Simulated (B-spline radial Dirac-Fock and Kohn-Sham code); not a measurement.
## Total conversion coefficients of Rf against transition energy

Level of theory: a Dirac-Hartree-Slater potential of the neutral atom with a Latter tail (no hole, which puts coefficients of high multipoles low close above an edge), finite nucleus with surface currents; a radial atomic solver. Subshells within 1 keV of threshold and pair formation are left out.

| energy (keV) | E2 | E4 | E5 | M2 | M3 | M5 |
| --- | --- | --- | --- | --- | --- | --- |
| 10 | 791000 | 2.83e+11 | 8.04e+13 | 3.58e+06 | 4.56e+09 | 9.28e+14 |
| 10.3 | 683000 | 2.20e+11 | 6.04e+13 | 3.09e+06 | 3.73e+09 | 6.86e+14 |
| 12.4 | 272000 | 4.55e+10 | 1.01e+13 | 1.24e+06 | 1.05e+09 | 1.04e+14 |
| 15.8 | 82100 | 5.96e+09 | 1.01e+12 | 381000 | 2.02e+08 | 9.20e+12 |
| 16.4 | 68300 | 4.37e+09 | 7.06e+11 | 318000 | 1.57e+08 | 6.36e+12 |
| 18.1 | 42000 | 1.93e+09 | 2.78e+11 | 197000 | 8.05e+07 | 2.40e+12 |
| 20 | 25700 | 8.52e+08 | 1.09e+11 | 121000 | 4.11e+07 | 9.04e+11 |
| 26.6 | 13300 | 9.06e+07 | 7.73e+09 | 55100 | 1.60e+07 | 6.59e+10 |
| 27.1 | 12100 | 7.85e+07 | 6.52e+09 | 50300 | 1.42e+07 | 5.57e+10 |
| 50 | 1020 | 1.05e+06 | 3.06e+07 | 5170 | 282000 | 2.63e+08 |
| 100 | 38.8 | 11900 | 147000 | 237 | 4200 | 930000 |
| 127 | 13.1 | 2710 | 27000 | 86.3 | 1080 | 147000 |
| 156 | 5.22 | 785 | 6600 | 37.2 | 353 | 31700 |
| 200 | 1.90 | 183 | 1270 | 32.1 | 119 | 5340 |
| 300 | 0.432 | 19.4 | 100 | 8.26 | 22.3 | 369 |
| 372 | 0.220 | 6.48 | 28.5 | 4.14 | 9.88 | 104 |
| 388 | 0.195 | 5.28 | 22.5 | 3.63 | 8.47 | 82.1 |
| 399 | 0.180 | 4.62 | 19.3 | 3.33 | 7.65 | 70.4 |
| 500 | 0.0989 | 1.65 | 5.82 | 1.67 | 3.46 | 21.8 |
| 509 | 0.0947 | 1.53 | 5.32 | 1.58 | 3.25 | 20.0 |
| 526 | 0.0874 | 1.33 | 4.52 | 1.43 | 2.91 | 17.0 |
| 781 | 0.0365 | 0.300 | 0.762 | 0.457 | 0.811 | 2.95 |
| 1000 | 0.0224 | 0.138 | 0.301 | 0.231 | 0.386 | 1.13 |
| 1040 | 0.0208 | 0.124 | 0.263 | 0.208 | 0.345 | 0.981 |
| 1220 | 0.0154 | 0.0796 | 0.156 | 0.136 | 0.219 | 0.560 |
| 2000 | 0.00617 | 0.0240 | 0.0394 | 0.0381 | 0.0581 | 0.118 |
| 2120 | 0.00554 | 0.0211 | 0.0341 | 0.0329 | 0.0500 | 0.100 |
| 2140 | 0.00544 | 0.0207 | 0.0333 | 0.0321 | 0.0488 | 0.0974 |

Q: How fast do they fall between 2000 and 2140 keV?

A: As powers of the energy: E2 E^-1.85, E4 E^-2.23, E5 E^-2.48, M2 E^-2.53, M3 E^-2.56, M5 E^-2.88. Within one type (E or M) the higher multipoles fall faster.

Values without a named source are computed, but for edge energies of neutral atoms, which are taken from tables.
